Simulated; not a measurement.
`[CH3][Al]([OH])[SiH3]` and `[CH3][Al]([SiH3])[Cl]` differ in one atom or group.

PBE0-D4/def2-TZVP geometries, multiplicity 1. Each molecule was computed in one conformer, which needn't be the lowest.

| property | `[CH3][Al]([OH])[SiH3]` |
| --- | --- |
| LUMO energy (PBE0/def2-TZVPP) / eV | -1.06 |
| HOMO energy (PBE0/def2-TZVPP) / eV | -7.30 |
| HOMO energy (B3LYP/def2-TZVPP) / eV | -7.11 |
| size of the dipole moment (ωB97M-V/def2-TZVPP) / D | 0.13 |
| HOMO energy (ωB97M-V/def2-TZVPP) / eV | -9.32 |
| HOMO–LUMO gap (B3LYP/def2-TZVPP) / eV | 5.87 |

Task: What does the change do to each property? (Best estimate.)

Result: Computed: 
```csv
property,`[CH3][Al]([SiH3])[Cl]`,shift
LUMO energy (PBE0/def2-TZVPP) / eV,-1.59,-0.53
HOMO energy (PBE0/def2-TZVPP) / eV,-7.55,-0.25
HOMO energy (B3LYP/def2-TZVPP) / eV,-7.35,-0.24
size of the dipole moment (ωB97M-V/def2-TZVPP) / D,1.68,1.55
HOMO energy (ωB97M-V/def2-TZVPP) / eV,-9.56,-0.24
HOMO–LUMO gap (B3LYP/def2-TZVPP) / eV,5.59,-0.28
```

With PBE0 the HOMO falls by 0.25 eV and the LUMO falls by 0.53 eV, so the gap narrows by about 0.28 eV. PBE moves the HOMO by -0.25 eV and ωB97M-V by -0.24 eV. Dipoles are sizes alone; their direction can turn.

B3LYP here is the variant with VWN-RPA as its local correlation; programs differ in this.

Positive LUMOs are unbound, so they and the gaps depend on the basis.

Wall-clock times of runs on species here (10 to 11 atoms): PBE0-D4/def2-TZVPP single point (2 runs), 1.9 to 3.1 s each; B97M-V/def2-TZVPP single point (2 runs), 4.4 to 7 s each; PBE0-D4/def2-TZVP relaxation (2 runs), 13 to 85 s each; PBE0-D4/def2-TZVP vibrational analysis (2 runs), 76 s to 2.7 min each. They ran on 2 threads of Intel Xeon Platinum 8488C (where recorded). Some hosts were shared, so the times are rough. The program was a development build.
